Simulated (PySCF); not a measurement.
Isomers of C5H13O2P, from PBE0-D3(BJ)/def2-SVP geometry optimisation, gas phase (PySCF). One conformer each, no zero-point energy, no frequencies.

Question: Which isomer lies lower at this level?
A. `[CH3:1][CH2:2][P@H:3](=[O:4])[CH2:5][CH2:6][CH2:7][OH:8]` with C1–C2–P3–O4 56°, C2–P3–C5–C6 -170°, P3–C5–C6–C7 -48°, C5–C6–C7–O8 -43°, C6–C7–O8–H 86°: A = 3002, B = 1022, C = 945.6 MHz, dipole 5.06 D
B. `[CH3:1][CH2:2][P@:3]([CH3:4])(=[O:5])[CH2:6][O:7][CH3:8]` with C1–C2–P3–C4 175°, C2–P3–C6–O7 -54°, P3–C6–O7–C8 -179°: A = 2103, B = 1208, C = 987.5 MHz, dipole 3.96 D

Answer: A. That is `C(C[P@@H](=O)CC)CO`, 7.8 kcal/mol below the other.

| SMILES | mapped SMILES | E (Eh) | relative (kcal/mol) | relative (kJ/mol) | dipole (D) |
| --- | --- | --- | --- | --- | --- |
| CC[P@H](=O)CCCO | [CH3:1][CH2:2][P@H:3](=[O:4])[CH2:5][CH2:6][CH2:7][OH:8] | -689.30382 | 0.0 | 0.0 | 5.06 |
| CC[P@](C)(=O)COC | [CH3:1][CH2:2][P@:3]([CH3:4])(=[O:5])[CH2:6][O:7][CH3:8] | -689.29136 | 7.8 | 32.7 | 3.96 |

As drawn, the lower has an O–H bond, which the higher lacks.

Timing: of two timed runs behind this (PBE0-D3(BJ)/def2-SVP geometry optimisation; inputs of 21 atoms), the shorter took 2.6 min of wall time and the longer 4.2 min, on one thread of Arm Neoverse V1. The hosts were shared, so the times are rough.
